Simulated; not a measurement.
The aim was a calculation of Si, charge +1, doublet with MP2/aug-cc-pVDZ.

The input:
Input:
```yaml
crystal:
  periodic: [false, false, false]
  atoms:
    - {symbol: Si, position_ang: [0.00000000, 0.00000000, 0.00000000]}
basis:
  gaussian:
    orbitals: aug-cc-pVDZ
total_charge: 1
magnetization: {spin_polarized: true, initial_magnetization: 3}
correlation: {method: mp2}
```

Output, abridged:

```
Functional definition: HF
145 factors; integrals over basis functions are off by at most 1.3e-4 eV
mean field evaluation 1: about -7848.2374 eV, gradient 3.9e0 eV
mean field evaluation 2: about -7848.2445 eV, gradient 3.9e0 eV
mean field evaluation 4: about -7848.4762 eV, gradient 4.5e-2 eV
mean field evaluation 8: about -7848.4764 eV, gradient 2.8e-6 eV
mean field evaluation 16: about -7848.4764 eV, gradient 5.9e-7 eV
mean field -7848.47640467 eV, -288.4261879833 hartree, gradient 2.8e-6 eV, S^2 3.750016; 3 other end points of the search recorded, 0 dependent functions left out
5 core orbitals not correlated
reference -7848.47640467 eV, -288.4261879833 hartree; 3, 0 occupied and 19, 22 virtual orbitals, 145 factors
second order -0.20896710 eV of doubles, -0.00000000 eV of singles
Total energy: -7848.68537177 eV, -288.4338673825 hartree
```

Find the mistake and give the fix.

3 unpaired electrons were typed, another state of the same parity. The run ends without an error, but with the wrong result: -288.43387 Eh against -288.60486 Eh for the correct input (107.3 kcal/mol). Signs: <S^2> 3.75 in place of 0.76. Mend: 1.
```diff
 total_charge: 1
-magnetization: {spin_polarized: true, initial_magnetization: 3}
+magnetization: {spin_polarized: true, initial_magnetization: 1}
 correlation: {method: mp2}
```
